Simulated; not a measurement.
The gradient vanishes at this geometry of C2H8AlN (point group Cs).

```xyz
12

C     -0.9080    -0.7275    -0.0827
Al     1.0107    -0.9061     0.3358
N      2.0495     0.5458     0.3436
C     -1.4147     0.6916    -0.3894
H     -1.1289    -1.4019    -0.9304
H     -1.4758    -1.1601     0.7614
H      1.7276    -2.2922     0.6805
H      1.7374     1.4920     0.1453
H      3.0445     0.5439     0.5485
H     -1.2509     1.3743     0.4586
H     -0.8980     1.1297    -1.2572
H     -2.4934     0.7107    -0.6141
```
Charge 0, spin multiplicity 1.

Q: Is this stationary point a minimum or a saddle point for PBE/def2-TZVP, restricted as run? Give the evidence from the Hessian.

A: Minimum. Vibrational wavenumbers (cm⁻¹): 63, 107, 188, 286, 327, 403 (the lowest ones).
